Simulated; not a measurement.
All-electron atom: Hs0.5+ in [Rn] 5f14 6d(3/2: 4, 5/2: 1.5) 7s2 (fractional occupations, a model configuration). Calculated with a radial shooting solver on a logarithmic mesh with Libxc functionals: Dirac Kohn-Sham, BLYP, spin-unpolarised, spherical densities, finite nucleus; Fermi nuclear charge, rms radius 5.97 fm (estimated from 0.836 A^(1/3) + 0.57 fm).

Unscreened Slater integrals over Kohn-Sham orbitals (hartree). Large and small components are both included.

| integral | value |
|---|---|
| F0(6d5/2,6d5/2) | 0.42834 |
| F2(6d5/2,6d5/2) | 0.22158 |
| F4(6d5/2,6d5/2) | 0.14577 |
| F0(6d5/2,6d3/2) | 0.44566 |
| F2(6d5/2,6d3/2) | 0.23043 |
| G2(6d5/2,6d3/2) | 0.22926 |
| G4(6d5/2,6d3/2) | 0.15127 |
| F0(6d5/2,7s1/2) | 0.36575 |
| G2(6d5/2,7s1/2) | 0.14391 |
| F0(6d5/2,5f7/2) | 0.54875 |
| F2(6d5/2,5f7/2) | 0.15045 |
| F4(6d5/2,5f7/2) | 0.072890 |
| G1(6d5/2,5f7/2) | 0.054541 |
| G3(6d5/2,5f7/2) | 0.046773 |
| G5(6d5/2,5f7/2) | 0.037027 |
| F0(6d3/2,6d3/2) | 0.46537 |
| F2(6d3/2,6d3/2) | 0.24256 |
| F0(6d3/2,7s1/2) | 0.37511 |
| G2(6d3/2,7s1/2) | 0.13048 |
| F0(6d3/2,5f7/2) | 0.58904 |
| F2(6d3/2,5f7/2) | 0.17524 |
| G3(6d3/2,5f7/2) | 0.059448 |
| G5(6d3/2,5f7/2) | 0.046634 |
| F0(7s1/2,7s1/2) | 0.33151 |
| F0(7s1/2,5f7/2) | 0.42446 |
| G3(7s1/2,5f7/2) | 0.017940 |
| F0(5f7/2,5f7/2) | 1.1103 |
| F2(5f7/2,5f7/2) | 0.56143 |
| F4(5f7/2,5f7/2) | 0.37208 |
| F6(5f7/2,5f7/2) | 0.27556 |

Run time: the run behind this took 0.2 s on one thread (processor not recorded).
